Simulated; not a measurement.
Reactions of BH$_{5}$OSi, SMILES `OB[SiH3]`.

Program: an electronic-structure code. Geometries: PBE0-D4/def2-TZVP. ΔE: electronic, gas phase. CCSD(T)/CBS is the MP2 limit (def2-TZVPP, def2-QZVPP) plus CCSD(T) − MP2 in def2-TZVPP, frozen cores. This one scheme is used for every species. DFT in def2-TZVPP. Each species was taken in one conformer, which may not be the lowest.

```csv
reaction,ωB97X-V (kcal/mol),PBE-D4 (kcal/mol),CCSD/CBS(def2) (kcal/mol)
`OB[SiH3]` + `OCS` → `[SiH3]BOCS` + H₂O,-2.4,-2.8,-3.3
`OB[SiH3]` + `C=C(C)[SiH3]` → `C=C([SiH3])C[SiH3]` + `BO`,-3.5,-2.1,-4.0
`OB[SiH3]` + CH₃OH → `OBCO` + SiH₄,-7.9,-6.5,-7.8
`OB[SiH3]` + `FCCl` → `OBC(F)Cl` + SiH₄,-8.1,-6.9,-7.9
`OB[SiH3]` + `[SiH3]S` → `[SiH3]BS[SiH3]` + H₂O,10.6,7.8,9.0
`OB[SiH3]` + CH₃OH → `COB[SiH3]` + H₂O,-2.0,-2.5,-2.9
`OB[SiH3]` + `CSCS` → `CSCS[SiH3]` + `BO`,-18.6,-17.8,-19.2
`OB[SiH3]` + `N[SiH3]` → `[SiH3]N[SiH3]` + `BO`,-17.8,-14.3,-19.1
`OB[SiH3]` + `C=NCS` → `C=NCS[SiH3]` + `BO`,-18.8,-17.6,-19.3
`OB[SiH3]` + `[NH2][AlH2]` → `OB[NH][AlH2]` + SiH₄,-30.3,-28.4,-30.8
```

Problem. Give the CCSD(T)/CBS values in the same order. (Estimate.)

Solution. The program gave: -3.8, -4.3, -7.7, -8.2, 7.9, -3.3, -19.8, -18.8, -19.7, -30.7 kcal/mol.

Largest T1 diagnostic: 0.015, for `[SiH3]BS[SiH3]`.

Wall times of runs on species here (3 to 15 atoms): PBE-D4/def2-TZVPP single point (23 runs), 0.25 to 4.3 s each; PBE0-D4/def2-TZVP vibrational analysis (22 runs), 0.8 s to 4.7 min each. They ran on 2 to 4 threads of various Arm Neoverse and Intel Xeon processors (where recorded). Some hosts were shared, so the times are rough. The program was a development build.
